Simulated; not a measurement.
Reactions of C$_{2}$H$_{6}$BrGa (`[CH3][GaH][CH2]Br`).

Gas-phase electronic energies from the program, PBE0-D4/def2-TZVP geometries. CCSD(T)/CBS is the MP2 limit (def2-TZVPP, def2-QZVPP) plus CCSD(T) − MP2 in def2-TZVPP, frozen cores. This one scheme is used for every species, atoms too. DFT in def2-TZVPP. B3LYP here is the variant with VWN-RPA as its local correlation; programs differ in this. No spin–orbit coupling; open shells (•) take unrestricted orbitals. Spin–orbit coupling would lower the free atoms: a little for C; clearly for Br, Ga. For Br, Ga, Ge outer-core shells are correlated without core-valence functions, so the limit isn't a true one: a few kJ/mol of doubt a bond, and 10 to 20 or more in all where bonds break to atoms. Scalar relativity is left out up to krypton. One conformer a species, not always the lowest. Close contacts that the SMILES don't draw, and that count in the energies: Br···Ga 2.83 Å in `[CH3][GaH][CH2]Br`; S···Ga 2.67 Å in `[CH3][GaH][CH2]S`.

| reaction | CCSD(T)/CBS(def2) (kcal/mol) |
| --- | --- |
| `[CH3][GaH][CH2]Br` + `[CH3][GeH3]` → `[GeH3][CH2]CBr` + `[CH3][GaH2]` | 10.7 |
| `[CH3][GaH][CH2]Br` + `OCF` → `[CH3][GaH][O]CF` + `CBr` | -18.0 |
| `[CH3][GaH][CH2]Br` + `CCNC` → `CC[N](C)[GaH][CH3]` + `CBr` | ? |
| `[CH3][GaH][CH2]Br` + `CCCCCC` → `CCCCCCCBr` + `[CH3][GaH2]` | 7.9 |
| `[CH3][GaH][CH2]Br` + `C=N` → `C=[N][GaH][CH3]` + `CBr` | -6.6 |
| `[CH3][GaH][CH2]Br` + H₂ → `[CH3][GaH][CH3]` + HBr | -15.5 |
| `[CH3][GaH][CH2]Br` + `OBCl` → `[CH3][GaH][Cl]` + `OBCBr` | ? |
| `[CH3][GaH][CH2]Br` → Br• + 2 C• + Ga• + 6 H• | ? |
| `[CH3][GaH][CH2]Br` + H₂S → `[CH3][GaH][CH2]S` + HBr | -0.6 |
| `[CH3][GaH][CH2]Br` + CH₃NH₂ → `C[NH][GaH][CH3]` + `CBr` | -13.4 |

(1) Fill in the missing values. (Estimate.)

Largest T1 diagnostic: 0.015, for `C=[N][GaH][CH3]`.

## Answers

(1) The program gave: `[CH3][GaH][CH2]Br` + `CCNC` → `CC[N](C)[GaH][CH3]` + `CBr`: -13.3 kcal/mol; `[CH3][GaH][CH2]Br` + `OBCl` → `[CH3][GaH][Cl]` + `OBCBr`: -11.2 kcal/mol; `[CH3][GaH][CH2]Br` → Br• + 2 C• + Ga• + 6 H•: +776.3 kcal/mol.

Wall-clock times of runs on species here (2 to 23 atoms): PBE0-D4/def2-TZVPP single point (23 runs), 0.05 to 13 s each on 2 to 4 threads, plus one NVIDIA H100 GPU for 3 of the runs; MP2/def2-QZVPP single point (18 runs), 4.3 to 45 s each on 2 to 4 threads, plus one NVIDIA H100 GPU for 4 of the runs; PBE0-D4/def2-TZVP relaxation (23 runs), 0.15 s to 3 min each on 2 to 4 threads, plus one NVIDIA H100 GPU for 4 of the runs; PBE0-D4/def2-TZVP vibrational analysis (16 runs), 0.15 s to 2.6 min each on 2 to 4 threads. They ran on various AMD EPYC and Arm Neoverse processors (where recorded). Some hosts and some GPUs were shared with other jobs. The program was a development build.
